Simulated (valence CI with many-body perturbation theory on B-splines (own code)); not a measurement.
**E1 line list for Og CIII**

Calculated by relativistic CI+MBPT: six valence electrons over a frozen Dirac-Fock core [Ne], a basis of 9 s, 9 p, 8 d, 6 f, 3 g, 1 h functions for each j, with the one-electron correlation potential Σ1 (screened to all orders), the two-electron term Σ2, the three-electron term Σ3, Breit, model QED; selected single and double excitations, second order for the rest, scaled by the run's own slope (own B-spline code, finite nucleus).

The last digits are not significant, and no measured levels were compared; by estimate large intervals hold to a few tenths of a per cent, small ones and those within an open d or f shell to about a per cent. Among the levels kept, up to 1800 cm⁻¹ of a level comes from second order outside the variational space, and about a tenth of that is noise between levels of different J, which matters for small intervals. The start configuration was taken from a lighter ion of the sequence.

Lines 51 to 100 of 195 in falling wavelength, among levels below 5009.9 eV, chosen from the strongest by gf and those to the six lowest levels. Wavelengths and rates use the calculated energies. Electric multipoles are in the length gauge with retardation, E1 and E2 with the static RPA response of the core. Weak lines are less certain than strong ones. Lines between different terms over intervals too small for the method are left out, as are lines whose strength nearly cancels. The highest levels of a list are the least certain.

Levels are named by their leading jj configuration (3d3/2^4 stands for four electrons in 3d with j = 3/2), which in mixed levels can hold well under half, so a name can repeat and another be missing. Letters in brackets count levels of one name in rising energy.

| λ vac (nm) | Upper | Lower | A (s⁻¹) | S (a.u.) |
| --- | --- | --- | --- | --- |
| 3.103 | (3s 3p1/2^2 3p3/2^2 3d3/2) J=1 [b] | (3s^2 3p1/2 3p3/2^2 3d3/2) J=0 | 2.83e+10 | 1.25e-03 |
| 3.102 | (3s^2 3p1/2 3p3/2^2 3d3/2) J=2 [a] | (3s^2 3p1/2 3p3/2^3) J=2 | 1.42e+10 | 1.04e-03 |
| 3.073 | (3s 3p1/2^2 3p3/2^2 3d3/2) J=1 [b] | (3s^2 3p1/2 3p3/2^2 3d3/2) J=2 [a] | 4.97e+10 | 2.13e-03 |
| 3.066 | (3s 3p1/2^2 3p3/2^2 3d3/2) J=2 [b] | (3s^2 3p1/2 3p3/2^2 3d3/2) J=3 [a] | 7.20e+10 | 5.12e-03 |
| 3.058 | (3s 3p1/2^2 3p3/2^2 3d3/2) J=3 [b] | (3s^2 3p1/2 3p3/2^2 3d3/2) J=4 | 1.40e+11 | 1.39e-02 |
| 3.040 | (3s 3p1/2^2 3p3/2^2 3d3/2) J=2 [b] | (3s^2 3p1/2 3p3/2^2 3d3/2) J=1 [a] | 1.02e+10 | 7.10e-04 |
| 3.039 | (3s^2 3p1/2 3p3/2^2 3d3/2) J=1 [a] | (3s^2 3p1/2 3p3/2^3) J=2 | 9.26e+10 | 3.85e-03 |
| 3.014 | (3s^2 3p1/2 3p3/2^2 3d3/2) J=3 [a] | (3s^2 3p1/2 3p3/2^3) J=2 | 1.57e+10 | 1.48e-03 |
| 3.007 | (3s 3p1/2^2 3p3/2^2 3d3/2) J=1 [a] | (3s 3p1/2^2 3p3/2^3) J=2 | 6.64e+10 | 2.67e-03 |
| 3.007 | (3s^2 3p1/2 3p3/2^2 3d3/2) J=2 [a] | (3s^2 3p1/2 3p3/2^3) J=1 | 9.12e+09 | 6.12e-04 |
| 2.984 | (3s 3p1/2^2 3p3/2^2 3d3/2) J=0 | (3s^2 3p1/2 3p3/2^2 3d3/2) J=1 [a] | 2.01e+11 | 2.64e-03 |
| 2.983 | (3s^2 3p1/2^2 3d3/2 3d5/2) J=2 | (3s^2 3p1/2^2 3p3/2 3d5/2) J=1 | 1.66e+10 | 1.08e-03 |
| 2.980 | (3s 3p1/2^2 3p3/2^2 3d3/2) J=2 [b] | (3s^2 3p1/2 3p3/2^2 3d3/2) J=2 [a] | 4.84e+09 | 3.16e-04 |
| 2.978 | (3s^2 3p1/2 3p3/2^2 3d3/2) J=0 | (3s^2 3p1/2 3p3/2^3) J=1 | 5.44e+10 | 7.08e-04 |
| 2.978 | (3s^2 3p1/2^2 3p3/2 3d3/2) J=1 | (3s^2 3p1/2^2 3p3/2^2) J=0 | 2.03e+10 | 7.95e-04 |
| 2.977 | (3s^2 3p1/2 3p3/2 3d3/2^2) J=3 | (3s^2 3p1/2 3p3/2^2 3d3/2) J=2 [b] | 3.59e+09 | 3.27e-04 |
| 2.959 | (3s^2 3p1/2^2 3d3/2 3d5/2) J=3 | (3s^2 3p1/2^2 3p3/2 3d5/2) J=3 | 1.08e+10 | 9.71e-04 |
| 2.957 | (3s 3p1/2^2 3p3/2^2 3d3/2) J=1 [c] | (3s^2 3p1/2 3p3/2^2 3d3/2) J=1 [a] | 1.44e+10 | 5.51e-04 |
| 2.930 | (3s 3p1/2^2 3p3/2^2 3d3/2) J=3 [a] | (3s 3p1/2^2 3p3/2^3) J=2 | 3.54e+10 | 3.08e-03 |
| 2.927 | (3s 3p1/2^2 3p3/2^2 3d3/2) J=1 [c] | (3s^2 3p1/2 3p3/2^2 3d3/2) J=0 | 1.63e+10 | 6.07e-04 |
| 2.924 | (3s 3p1/2^2 3p3/2^2 3d3/2) J=2 [c] | (3s^2 3p1/2 3p3/2^2 3d3/2) J=3 [a] | 2.41e+10 | 1.49e-03 |
| 2.901 | (3s 3p1/2^2 3p3/2^2 3d3/2) J=2 [c] | (3s^2 3p1/2 3p3/2^2 3d3/2) J=1 [a] | 1.12e+10 | 6.76e-04 |
| 2.899 | (3s 3p1/2^2 3p3/2^2 3d3/2) J=1 [b] | (3s 3p1/2^2 3p3/2^3) J=1 | 3.73e+10 | 1.35e-03 |
| 2.893 | (3s^2 3p1/2^2 3d3/2 3d5/2) J=1 | (3s^2 3p1/2^2 3p3/2 3d5/2) J=1 | 1.06e+10 | 3.78e-04 |
| 2.881 | (3s^2 3p1/2 3p3/2 3d3/2^2) J=2 [a] | (3s^2 3p1/2 3p3/2^2 3d3/2) J=2 [b] | 5.13e+09 | 3.03e-04 |
| 2.865 | (3s^2 3p1/2 3p3/2 3d3/2^2) J=1 [b] | (3s^2 3p1/2 3p3/2^2 3d3/2) J=1 [b] | 5.70e+09 | 1.98e-04 |
| 2.843 | (3s^2 3p1/2^2 3p3/2 3d3/2) J=2 | (3s^2 3p1/2^2 3p3/2^2) J=2 | 3.02e+10 | 1.71e-03 |
| 2.837 | (3s^2 3p1/2 3p3/2 3d3/2^2) J=2 [b] | (3s^2 3p1/2 3p3/2^2 3d3/2) J=1 [b] | 1.16e+10 | 6.55e-04 |
| 2.829 | (3s^2 3p1/2^2 3d3/2^2) J=2 | (3s^2 3p1/2^2 3p3/2 3d3/2) J=1 | 2.79e+10 | 1.56e-03 |
| 2.828 | (3s^2 3p1/2^2 3d3/2 3d5/2) J=2 | (3s^2 3p1/2^2 3p3/2 3d5/2) J=3 | 2.27e+10 | 1.27e-03 |
| 2.817 | (3s^2 3p1/2^2 3d3/2^2) J=2 | (3s^2 3p1/2^2 3p3/2 3d3/2) J=3 | 2.42e+10 | 1.33e-03 |
| 2.798 | (3s^2 3p1/2^2 3d3/2 3d5/2) J=4 | (3s^2 3p1/2^2 3p3/2 3d5/2) J=3 | 1.15e+10 | 1.12e-03 |
| 2.774 | (3s^2 3p1/2 3p3/2 3d3/2^2) J=1 [b] | (3s^2 3p1/2 3p3/2^2 3d3/2) J=2 [c] | 3.92e+10 | 1.24e-03 |
| 2.768 | (3s 3p1/2^2 3p3/2^2 3d3/2) J=0 | (3s 3p1/2^2 3p3/2^3) J=1 | 3.81e+10 | 3.99e-04 |
| 2.763 | (3s^2 3p1/2^2 3d3/2 3d5/2) J=3 | (3s^2 3p1/2^2 3p3/2 3d5/2) J=2 | 1.99e+10 | 1.45e-03 |
| 2.758 | (3s^2 3p1/2 3p3/2 3d3/2^2) J=4 | (3s^2 3p1/2 3p3/2^2 3d3/2) J=4 | 1.13e+10 | 1.05e-03 |
| 2.753 | (3s^2 3p1/2 3p3/2^2 3d3/2) J=2 [b] | (3s^2 3p1/2 3p3/2^3) J=2 | 1.51e+10 | 7.75e-04 |
| 2.748 | (3s^2 3p1/2 3p3/2 3d3/2^2) J=2 [b] | (3s^2 3p1/2 3p3/2^2 3d3/2) J=2 [c] | 8.54e+09 | 4.37e-04 |
| 2.747 | (3s^2 3p1/2^2 3p3/2 3d3/2) J=3 | (3s^2 3p1/2^2 3p3/2^2) J=2 | 1.34e+10 | 9.60e-04 |
| 2.735 | (3s^2 3p1/2^2 3p3/2 3d3/2) J=1 | (3s^2 3p1/2^2 3p3/2^2) J=2 | 4.69e+10 | 1.42e-03 |
| 2.722 | (3s^2 3p1/2^2 3d3/2^2) J=2 | (3s^2 3p1/2^2 3p3/2 3d3/2) J=2 | 3.51e+10 | 1.75e-03 |
| 2.711 | (3s^2 3p1/2 3p3/2 3d3/2^2) J=4 | (3s^2 3p1/2 3p3/2^2 3d3/2) J=3 [a] | 1.67e+10 | 1.48e-03 |
| 2.697 | (3s 3p1/2^2 3p3/2^2 3d3/2) J=2 [c] | (3s 3p1/2^2 3p3/2^3) J=1 | 4.41e+09 | 2.13e-04 |
| 2.654 | (3s^2 3p1/2 3p3/2 3d3/2^2) J=3 | (3s^2 3p1/2 3p3/2^2 3d3/2) J=2 [a] | 1.40e+10 | 9.04e-04 |
| 2.653 | (3s^2 3p1/2^2 3d3/2 3d5/2) J=3 | (3s^2 3p1/2^2 3p3/2 3d5/2) J=4 | 1.62e+10 | 1.04e-03 |
| 2.651 | (3s^2 3p1/2 3p3/2 3d3/2^2) J=1 [a] | (3s^2 3p1/2 3p3/2^2 3d3/2) J=1 [a] | 3.39e+10 | 9.35e-04 |
| 2.645 | (3s^2 3p1/2 3p3/2 3d3/2^2) J=2 [b] | (3s^2 3p1/2 3p3/2^2 3d3/2) J=3 [b] | 3.48e+10 | 1.59e-03 |
| 2.642 | (3s^2 3p1/2 3p3/2 3d3/2^2) J=2 [a] | (3s^2 3p1/2 3p3/2^2 3d3/2) J=3 [a] | 1.82e+10 | 8.30e-04 |
| 2.626 | (3s 3p1/2^2 3p3/2^2 3d3/2) J=2 [b] | (3s 3p1/2^2 3p3/2^3) J=2 | 6.73e+09 | 3.01e-04 |
| 2.606 | (3s^2 3p1/2 3p3/2 3d3/2^2) J=1 [a] | (3s^2 3p1/2 3p3/2^2 3d3/2) J=2 [a] | 3.09e+10 | 8.09e-04 |

The run behind this took 8.4 min of wall time on one thread of Intel Xeon at 2.3 GHz. The host was shared, so the time is rough.
